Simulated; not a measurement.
A set of 12 reactions (substitution), with CCSD(T)/CBS values in kJ/mol:

```json
{"reaction": "`C=NC(C)O` + `[OH][AlH2]` → `CC(O)[O][AlH2]` + `C=N`", "ΔE": "20.3"}
{"reaction": "`C[SiH2]C(N)=O` + `[OH][Al]([F])[SH]` → `C[O][Al]([F])[SH]` + `NC(=O)[SiH3]`", "ΔE": "107.5"}
{"reaction": "`NC(F)OCF` + `OCS` → `NC(F)OCS` + `OCF`", "ΔE": "-7.8"}
{"reaction": "`NC(F)OCF` + H–F → `FCOC(F)F` + NH₃", "ΔE": "15.4"}
{"reaction": "`[BH2][SnH]([CH3])[SiH3]` + `OB(F)O[SiH3]` → `COB(F)O[SiH3]` + `[BH2][SnH2][SiH3]`", "ΔE": "81.3"}
{"reaction": "`BC(=C)CI` + NH₃ → `C=C(N)CI` + BH₃", "ΔE": "66.5"}
{"reaction": "`BC(Cl)BO` + H–F → `OBC(F)Cl` + BH₃", "ΔE": "120.1"}
{"reaction": "`C=CCCCCCC` + H₂S → `CCCS` + `C=CCCC`", "ΔE": "6.7"}
{"reaction": "`CC(C)=CF` + HI → `CI` + `C/C=C\\F`", "ΔE": "12.5"}
{"reaction": "`C[CH]([AlH2])BF` + NH₃ → `CC(N)BF` + `[AlH3]`", "ΔE": "99.8"}
{"reaction": "`CCC(C)C(C)C` + `[SiH3][AsH2]` → `C[AsH][SiH3]` + `CC(C)C(C)C`", "ΔE": "-11.1"}
{"reaction": "`C=C(C)OC` + HCl → `C=C(Cl)OC` + CH₄", "ΔE": "37.6"}
```

Isolated molecules relaxed with PBE0-D4/def2-TZVP; ΔE leaves out vibrations. CCSD(T)/CBS adds triple-zeta CCSD(T) − MP2 to the extrapolated MP2 energy (def2 sets, frozen cores). This one scheme is used for every species. Functionals use def2-TZVPP. B3LYP here is the variant with VWN-RPA as its local correlation; programs differ in this. def2 core potentials past Kr. For As, I, Sn outer-core shells are correlated without core-valence functions, which leaves a few kJ/mol of doubt a bond. Scalar relativity is left out up to krypton. Each species was taken in one conformer, which may not be the lowest.

Give the mean, mean absolute and largest difference (level minus CCSD(T)/CBS, kJ/mol) for: PBE-D4, r2SCAN-D4, ωB97X-V, ωB97M-V, B2PLYP, r2SCAN, B3LYP, HF/def2-TZVPP, CCSD(T)/def2-TZVPP, HF/def2-QZVPP, MP2/def2-QZVPP, HF/CBS(def2), MP2/CBS(def2), CCSD/CBS(def2). (Best estimate.)

The program gave:
```json
{"level": "PBE-D4", "mean": "-3.9", "mean absolute": "4.9", "largest": "-11.2"}
{"level": "r2SCAN-D4", "mean": "-3.9", "mean absolute": "5.5", "largest": "-10.5"}
{"level": "ωB97X-V", "mean": "-5.7", "mean absolute": "6.9", "largest": "-16.8"}
{"level": "ωB97M-V", "mean": "-3.3", "mean absolute": "4.3", "largest": "-10.4"}
{"level": "B2PLYP", "mean": "-5.2", "mean absolute": "5.2", "largest": "-14.1"}
{"level": "r2SCAN", "mean": "-4.5", "mean absolute": "5.8", "largest": "-11.3"}
{"level": "B3LYP", "mean": "-8.3", "mean absolute": "8.3", "largest": "-21.5"}
{"level": "HF/def2-TZVPP", "mean": "-11.9", "mean absolute": "13.0", "largest": "-35.1"}
{"level": "CCSD(T)/def2-TZVPP", "mean": "-1.6", "mean absolute": "3.1", "largest": "-6.9"}
{"level": "HF/def2-QZVPP", "mean": "-11.8", "mean absolute": "13.0", "largest": "-34.5"}
{"level": "MP2/def2-QZVPP", "mean": "2.6", "mean absolute": "3.8", "largest": "8.4"}
{"level": "HF/CBS(def2)", "mean": "-11.8", "mean absolute": "13.0", "largest": "-34.4"}
{"level": "MP2/CBS(def2)", "mean": "3.2", "mean absolute": "4.8", "largest": "11.1"}
{"level": "CCSD/CBS(def2)", "mean": "-0.7", "mean absolute": "1.5", "largest": "-3.1"}
```

The largest T1 diagnostic in the set is 0.016, for `NC(=O)[SiH3]` (customary mark 0.02).

CCSD(T)/CBS is a level of theory with its own doubt, and the functionals carry their triple-zeta basis error, so these figures describe this set and don't rank the functionals.

Wall-clock times of runs on species here (2 to 24 atoms): PBE-D4/def2-TZVPP single point (43 runs), 0.2 to 17 s each on 2 to 4 threads, plus one NVIDIA H100 GPU for 3 of the runs; r2SCAN-D4/def2-TZVPP single point (43 runs), 0.45 to 18 s each on 2 to 4 threads, plus one NVIDIA H100 GPU for 3 of the runs; wB97X-V/def2-TZVPP single point (43 runs), 0.4 to 27 s each on 2 to 4 threads, plus one NVIDIA H100 GPU for 3 of the runs; wB97M-V/def2-TZVPP single point (43 runs), 0.55 to 35 s each on 2 to 4 threads, plus one NVIDIA H100 GPU for 3 of the runs; PBE0-D4/def2-TZVP relaxation (43 runs), 0.6 to 56 s each on 2 to 4 threads, plus one NVIDIA H100 GPU for 5 of the runs; CCSD(T)/def2-TZVPP single point (43 runs), 0.25 s to 5.9 min each on 2 to 4 threads, plus one NVIDIA H100 GPU for 5 of the runs. They ran on various AMD EPYC, Arm Neoverse and Intel Xeon processors (where recorded). Some hosts and some GPUs were shared, and the program was a development build.
